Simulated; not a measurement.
Reactions of `[OH][Ga]([SH])[SiH2]F`.

Calculated with an electronic-structure code (gas phase, PBE0-D4/def2-TZVP geometries, no zero-point term in ΔE). CCSD(T)/CBS adds triple-zeta CCSD(T) − MP2 to the extrapolated MP2 energy (def2 sets, frozen cores). This one scheme is used for every species. Elements past krypton have def2 core potentials. For Br, Ga, Ge, Hf outer-core shells are correlated without core-valence functions, which leaves a few kJ/mol of doubt a bond. Scalar relativity is left out up to krypton. Each species was taken in one conformer, which may not be the lowest.

Q: Order these by ΔE at CCSD(T)/CBS, lowest first. (An estimate is asked.)
A. `[OH][Ga]([SH])[SiH2]F` + `B[SiH2]N` → `B[SiH2]N[SiH2]F` + `[OH][GaH][SH]`
B. `[OH][Ga]([SH])[SiH2]F` + `[NH2][GeH2][OH]` → `[OH][GaH][SiH2]F` + `[NH2][GeH]([OH])[SH]`
C. `[OH][Ga]([SH])[SiH2]F` + `[NH2][Hf]([F])([Cl])[Cl]` → `[NH2][Ga]([SH])[SiH2]F` + `[OH][Hf]([F])([Cl])[Cl]`
D. `[OH][Ga]([SH])[SiH2]F` + `BO` → `[OH][Ga]([OH])[SH]` + `B[SiH2]F`
E. `[OH][Ga]([SH])[SiH2]F` + `CC(C)OBS` → `C[CH](C)[Ga]([OH])[SH]` + `F[SiH2]OBS`
F. `[OH][Ga]([SH])[SiH2]F` + `C[SiH2]O` → `C[SiH2][SiH2]F` + `[OH][Ga]([OH])[SH]`
G. `[OH][Ga]([SH])[SiH2]F` + `FBr` → `[OH][Ga]([SH])[Br]` + `F[SiH2]F`
H. `[OH][Ga]([SH])[SiH2]F` + `O[SiH2]F` → `F[SiH2]O[SiH2]F` + `[OH][GaH][SH]`

A: G (-5.33 eV), E (-1.53 eV), H (-1.26 eV), A (-0.73 eV), C (-0.55 eV), B (+0.37 eV), F (+0.54 eV), D (+1.24 eV).

Largest T1 diagnostic: 0.015, for `[OH][Hf]([F])([Cl])[Cl]`.

Wall times of runs on species here (2 to 15 atoms): PBE0-D4/def2-TZVP relaxation (23 runs), 2.6 s to 3 min each on 2 to 4 threads, plus one NVIDIA H100 GPU for 2 of the runs; PBE0-D4/def2-TZVP vibrational analysis (19 runs), 4.1 s to 2.9 min each on 2 to 4 threads. They ran on various AMD EPYC, Arm Neoverse and Intel Xeon processors (where recorded). Some hosts and some GPUs were shared, so the times are rough. The program was a development build.
